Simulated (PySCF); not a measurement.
Identify the unknown among the candidates.

All candidates are C7H13FSi.

| technique | computed result |
| --- | --- |
| 13C NMR | chemical shifts (computed TMS as zero) by class: 154.9 (1 C), 132.9 (1 C), 88.8 (1 C), 22.3 (1 C), 13.7 (1 C), 6.6 (2 C) ppm [GIAO PBE0/pcSseg-1] |
| Rotational structure | rotational constants A, B, C: 2.256, 0.814, 0.640 GHz [GFN2-xTB] |
| Dipole | 2.89 D [PBE0/pcSseg-1] |
| 1H NMR | chemical shifts (computed TMS as zero) by class: 5.38 (2 H), 4.31 (3 H), 1.86 (1 H), 1.12 (3 H), 0.70 (2 H), 0.53 (2 H) ppm [GIAO PBE0/pcSseg-1] |
| NMR, other nuclei | isotropic shieldings of nuclei other than C and H, by class: 419 (1 F), 441 (1 Si) ppm [GIAO PBE0/pcSseg-1] |

Gas-phase values; electronic properties from PySCF, density fitting. Levels stand in brackets. One conformer (not necessarily the lowest) at the GFN2-xTB geometry, without solvent, vibrations or thermal averaging. GFN2-xTB frequencies show an imaginary mode (45i cm⁻¹), so this geometry is no minimum at that level. NMR values are class means; diastereotopic atoms form classes of their own.

Question: Which candidate is it?
A. `C#CC[C@](F)(CC)[SiH2]C`
B. `C=C[C@@H]1C[C@@H](F)CC[SiH2]1`
C. `C/C(=C(/[SiH3])CF)C1CC1`

Answer: C. It is `C/C(=C(/[SiH3])CF)C1CC1`. Numbering: `[CH3:1]/[C:2](=[C:3](/[SiH3:4])[CH2:5][F:6])[CH:7]1[CH2:8][CH2:9]1`. Its formula, C7H13FSi, gives 2 degrees of unsaturation: 1 ring and 1 π bond in the structure found. 7 carbons fall into 6 classes; from least to most shielded: fully substituted alkene carbon [C2] (154.9 ppm), fully substituted alkene carbon [C3] (132.9 ppm), sp3 C–F carbon [C5] (88.8 ppm), allylic carbon [C7] (22.3 ppm), allylic carbon [C1] (13.7 ppm), three-membered-ring carbon [C8/C9] (6.6 ppm, 2 C). Hydrogen classes from least to most shielded: 2 H on an sp3 C–F carbon, C5 (5.38 ppm), 3 H on an SiH3 silicon, Si4 (4.31 ppm), 1 H on an allylic carbon, C7 (1.86 ppm), 3 H on an allylic carbon, C1 (1.12 ppm), 2 H on 2 three-membered-ring carbons, C8/C9 (0.70 ppm), 2 H on 2 three-membered-ring carbons, C8/C9 (0.53 ppm). The other shieldings belong to: 419 ppm, alkyl fluorine [F6]; 441 ppm, SiH3 silicon [Si4]. The optimised geometry has point group C1 and is an asymmetric top.

The others, at the same levels:
- `C#CC[C@](F)(CC)[SiH2]C` fails: it has 7 carbon classes against 6; its computed 13C shifts are 97.0 (1 C), 85.4 (1 C), 79.4 (1 C), 37.0 (1 C), 34.8 (1 C), 12.6 (1 C), -7.5 (1 C) ppm, 1H shifts are 4.48 (1 H), 4.21 (1 H), 2.98 (1 H), 2.64 (1 H), 2.32 (1 H), 1.69 (1 H), 1.46 (1 H), 1.21 (3 H), 0.33 (3 H) ppm and rotational constant A is 1.655 GHz (against 2.256 GHz).
- `C=C[C@@H]1C[C@@H](F)CC[SiH2]1` fails: it has 7 carbon classes against 6; its computed 13C shifts are 149.4 (1 C), 118.0 (1 C), 91.9 (1 C), 40.4 (1 C), 32.7 (1 C), 29.3 (1 C), 4.7 (1 C) ppm, 1H shifts are 5.92 (1 H), 5.38 (1 H), 5.13 (1 H), 5.12 (1 H), 3.97 (1 H), 3.88 (1 H), 2.52 (1 H), 2.48 (1 H), 2.42 (1 H), 1.39 (1 H), 1.33 (1 H), 1.33 (1 H), 0.73 (1 H) ppm and rotational constant A is 2.053 GHz (against 2.256 GHz).

Each candidate is one conformer, not necessarily the lowest. Dipoles, sizes and rotational constants follow the conformer. The torsions of the flexible species, by atom-mapped SMILES:
- `[CH3:1]/[C:2](=[C:3](/[SiH3:4])[CH2:5][F:6])[CH:7]1[CH2:8][CH2:9]1`: C2–C3–C5–F6 163°, C1–C2–C7–C8 43°
- `[CH:1]#[C:2][CH2:3][C@:4]([F:5])([CH2:6][CH3:7])[SiH2:8][CH3:9]`: C2–C3–C4–F5 -174°, C3–C4–C6–C7 180°, C3–C4–Si8–C9 -144°

The conformers of `C=C[C@@H]1C[C@@H](F)CC[SiH2]1` aren't listed.

Time and hardware: 3 timed runs behind this (PBE0/pcSseg-1 NMR shielding; inputs of 22 atoms) took 42 s to 1.8 min of wall time each, on one thread of Arm Neoverse N1 (where recorded). Some hosts were shared with other jobs.
